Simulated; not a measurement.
Consider the ligand exchange at the Si–C bond: `FB([SiH3])C[SiH3]` + `O[SiH](O)Br` → `O[SiH](Br)O[SiH3]` + `CB(F)[SiH3]`.

Computed with an electronic-structure code on PBE0-D4/def2-TZVP structures; ΔE is electronic, products minus reactants. CCSD(T)/CBS adds triple-zeta CCSD(T) − MP2 to the extrapolated MP2 energy (def2 sets, frozen cores). For Br outer-core shells are correlated without core-valence functions, which leaves a few kJ/mol of doubt a bond. Scalar relativity is left out up to krypton. Each species was taken in one conformer, which may not be the lowest.

```tsv
species	CCSD(T)/def2-TZVPP energy (Eh)
`FB([SiH3])C[SiH3]`	-745.52372
`O[SiH](O)Br`	-3013.99099
`O[SiH](Br)O[SiH3]`	-3304.28508
`CB(F)[SiH3]`	-455.26520
```

Task: Work out ΔE.

Result: ΔE = (-3304.28508) + (-455.26520) − (-745.52372) − (-3013.99099) = -0.03557 Eh = -0.97 eV. CCSD(T)/CBS gives -0.98 eV.

Largest T1 diagnostic among the species: 0.013.

At CCSD(T), def2-SVP lies +0.04 eV from the extrapolated value and def2-TZVPP +0.01 eV. From BLYP to BHLYP (50 % exact exchange), in def2-TZVPP and without D4, ΔE moves by −0.11 eV.

Wall times of runs on species here (7 to 13 atoms): PBE0-D4/def2-TZVPP single point (4 runs), 3.3 to 4.4 s each; CCSD(T)/def2-TZVPP single point (4 runs), 82 s to 4.4 min each. They ran on 2 to 4 threads of AMD EPYC 7B13 or Arm Neoverse V1 (where recorded). Some hosts were shared, so the times are rough. The program was a development build.
